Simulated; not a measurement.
Problem. These are the eigenvalues of the occupied orbitals of an atom or ion with whole-number occupations (Ry). All-electron calculation, scalar-relativistic Kohn-Sham, PBEsol, spin-polarised, spherical densities, point nucleus. Program: a radial shooting solver on a logarithmic mesh with Libxc functionals.

| orbital | eigenvalue |
|---|---|
| 1s up | -14982.73 |
| 1s down | -14982.73 |
| 2s up | -3080.551 |
| 2s down | -3080.551 |
| 2p up | -2257.697 |
| 2p down | -2257.696 |
| 3s up | -828.6190 |
| 3s down | -828.6186 |
| 3p up | -610.3180 |
| 3p down | -610.3176 |
| 3d up | -487.8053 |
| 3d down | -487.8050 |
| 4s up | -238.9203 |
| 4s down | -238.9198 |
| 4p up | -168.6106 |
| 4p down | -168.6100 |
| 4d up | -122.0539 |
| 4d down | -122.0534 |
| 4f up | -79.47681 |
| 4f down | -79.47628 |
| 5s up | -63.26819 |
| 5s down | -63.26722 |
| 5p up | -39.81597 |
| 5p down | -39.81505 |
| 5d up | -22.74139 |
| 5d down | -22.74015 |
| 6s up | -12.11943 |
| 6s down | -12.11687 |
| 5f up | -7.20689 |
| 5f down | -7.20521 |
| 6p up | -5.68244 |
| 6p down | -5.68061 |
| 6d up | -1.25451 |
| 6d down | -1.23854 |
| 7s up | -1.18029 |
| 7s down | -1.12843 |
| 7p up | -0.26805 |

Which element is it, and in what charge state? The configuration may be excited. Open shells, if any, are filled with parallel spins first.

Solution. Z = 114, flerovium, charge 0: Fl in [Rn] 5f14 6d10 7s2 7p2. The list shows which subshells hold electrons but not how many an open one holds; the 1s level, -7491.4 hartree, gives Z - s = 122.4 by -(Z - s)^2/2, which with screening and relativity narrows Z to a few neighbours, and the depths of the outer levels then fix element, charge and occupations together.

Timing: the calculation behind this took 0.5 s (wall time) on one thread (processor not recorded).
